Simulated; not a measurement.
Species: Rb V. Configuration: [Ar] 3d10 4s2 4p3.

All-electron calculation, scalar-relativistic Kohn-Sham, r2SCAN, spin-polarised, spherical densities, finite nucleus; open shells are filled with parallel spins first (spin-orbit coupling, left out, can overturn this in heavy ions); meta-GGA in the generalised Kohn-Sham scheme; Fermi nuclear charge, rms radius 4.2036 fm. Program: a radial shooting solver on a logarithmic mesh with Libxc functionals.

Energy parts (eV):
total: -81012.812
kinetic: 82977.870
electron-nucleus: -193537.774
Hartree: 32258.039
exchange-correlation: -2710.947

Orbitals (lengths in bohr, moments of r in powers of bohr):
orbital  occ.  eigenvalue (eV)       <r^4>
1s up       1        -15124.99  0.00001237
1s down     1        -15124.46  0.00001237
2s up       1        -2076.532    0.002397
2s down     1        -2076.421    0.002396
2p up       3        -1844.797    0.001734
2p down     3        -1844.397    0.001734
3s up       1        -357.3654      0.1393
3s down     1        -356.9284      0.1387
3p up       3        -282.1236      0.1635
3p down     3        -281.5817      0.1618
3d up       5        -158.1252      0.2327
3d down     5        -157.4307      0.2237
4s up       1         -81.5354       6.493
4s down     1         -76.0984       6.569
4p up       3         -62.8618       9.963
4p down     0         -57.4114       10.10

The highest occupied level is 4p up at -62.862 eV. The electron density at the nucleus is 5.578e+04 e/bohr^3 (large components only). Spin moment in Bohr magnetons: 3. For comparison, the ionisation energy in NIST's Atomic Spectra Database is 68.4 eV (theoretical). In exact Kohn-Sham theory the highest level is minus the ionisation energy, but local and semilocal functionals leave it too shallow, through self-interaction and a potential that decays too fast; potentials with the right tail come closer. Summed over all electrons, <r^2> = 17.97 bohr^2, which gives a Langevin (diamagnetic) susceptibility term of -14.2 x 10^-6 cm^3/mol.

The run behind this took 0.14 s of wall time on one thread (processor not recorded).
